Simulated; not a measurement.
Trend from Ti3+ to Rf3+: ionisation energy by Delta-SCF between NIST ground configurations, and size. All-electron calculation, scalar-relativistic Kohn-Sham, LDA (Slater exchange, Perdew-Wang correlation), spin-unpolarised, spherical densities, point nucleus. Program: a radial shooting solver on a logarithmic mesh with Libxc functionals.

| species | configuration | configuration of the ion | IE (eV) | NIST (eV) | kind | -e(HOMO) (eV) | outermost | <r> outermost (bohr) |
|---|---|---|---|---|---|---|---|---|
| Ti3+ | [Ar] 3d1 | [Ar] | 43.542 | 43.267 | exp. | 34.939 (3d) | 3d | 1.26 |
| Zr3+ | [Kr] 4d1 | [Kr] | 34.379 | 34.418 | exp. | 28.378 (4d) | 4d | 1.83 |
| Hf3+ | [Xe] 4f14 5d1 | [Xe] 4f14 | 33.139 | 33.37 | semi-emp. | 27.426 (5d) | 5d | 1.93 |
| Rf3+ | [Rn] 5f14 7s1 | [Rn] 5f14 | 32.399 | 31.87 | theory | 28.480 (7s) | 7s | 2.68 |

Reference values: NIST Atomic Spectra Database (exp. = measured, semi-emp. = semi-empirical, theory = theoretical value adopted there). Spin polarisation and multiplet splitting are left out, so open shells lie too high by an amount that depends on their filling. Spin-orbit splitting is averaged out at the scalar-relativistic level.

Beside tabulated values, note that spin-unpolarised runs miss the spin-polarisation part of the exchange energy of open shells, and scalar-relativistic runs lack spin-orbit coupling.

Time and hardware: 8 timed runs behind this needed 0.08 to 0.27 s of wall time each (median 0.17 s), on one thread (processor not recorded).
